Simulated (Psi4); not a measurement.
C4H13OSi2, charge +1, singlet, at a GFN2-xTB geometry (a state made from the parent by changing its charge). Base run: HF/STO-3G run with Psi4.

Input for Psi4:
```
memory 2 GB

molecule mol {
1 1
C     2.865156   -0.961544    0.611302
Si    1.550357    0.170951   -0.104801
C     1.877782    1.704362   -1.138785
O     0.066051   -0.197591    0.186245
Si   -1.628452   -0.527825    0.441226
C    -2.314003    1.126607    1.048373
C    -2.220179   -1.068525   -1.271296
H     3.310493   -0.531276    1.507837
H     2.447335   -1.930691    0.886081
H     3.677705   -1.130971   -0.093617
H     1.012153    2.367326   -1.155149
H     2.109065    1.442604   -2.170928
H     2.728030    2.269955   -0.760511
H    -1.518450   -1.580937    1.444802
H    -3.357201    1.026805    1.332881
H    -2.263771    1.896535    0.280894
H    -1.777130    1.494056    1.919650
H    -3.264130   -1.365538   -1.238884
H    -2.136214   -0.267938   -2.003601
H    -1.655488   -1.918364   -1.646937
}

set {
  basis sto-3g
  reference rhf
  stability_analysis check
  scf_type pk
}

energy('scf')
print_variables()
```

The bond that is stretched is that between atoms 12 and 3. A test that says stable can miss a lower solution.

The base run was repeated with changes; each row names its change, and settings that it needs were set with it.

```json
[
 {"change": "base", "ΔE vs base (eV)": "0.00", "<S^2>": "0.000"},
 {"change": "stability_analysis = follow; reference = uhf", "ΔE vs base (eV)": "0.00", "<S^2>": "0.000"},
 {"change": "bond × 1.25", "ΔE vs base (eV)": "1.18", "<S^2>": "0.000"},
 {"change": "stability_analysis = follow; reference = uhf; bond × 1.25", "ΔE vs base (eV)": "1.18", "<S^2>": "0.000"},
 {"change": "bond × 1.5", "ΔE vs base (eV)": "3.33", "<S^2>": "0.000"},
 {"change": "stability_analysis = follow; reference = uhf; bond × 1.5", "ΔE vs base (eV)": "3.27", "<S^2>": "0.194"},
 {"change": "bond × 1.8", "ΔE vs base (eV)": "5.92", "<S^2>": "0.000"},
 {"change": "stability_analysis = follow; reference = uhf; bond × 1.8", "ΔE vs base (eV)": "4.51", "<S^2>": "0.760"},
 {"change": "bond × 2.2", "ΔE vs base (eV)": "8.66", "<S^2>": "0.000"},
 {"change": "stability_analysis = follow; reference = uhf; bond × 2.2", "ΔE vs base (eV)": "4.94", "<S^2>": "0.968"},
 {"change": "bond × 3.0", "ΔE vs base (eV)": "11.47", "<S^2>": "0.000"},
 {"change": "stability_analysis = follow; reference = uhf; bond × 3.0", "ΔE vs base (eV)": "5.05", "<S^2>": "1.022"}
]
```

Psi4 reported an instability in these rows: stability_analysis = follow; reference = uhf; bond × 1.5; stability_analysis = follow; reference = uhf; bond × 1.8; stability_analysis = follow; reference = uhf; bond × 2.2; stability_analysis = follow; reference = uhf; bond × 3.0 (restricted rows aren't judged here).

Where a bond breaks into two radicals, a solution with restricted orbitals usually stops being the lowest and lies too high; an unrestricted one lies lower at the price of spin contamination, which <S^2> shows.
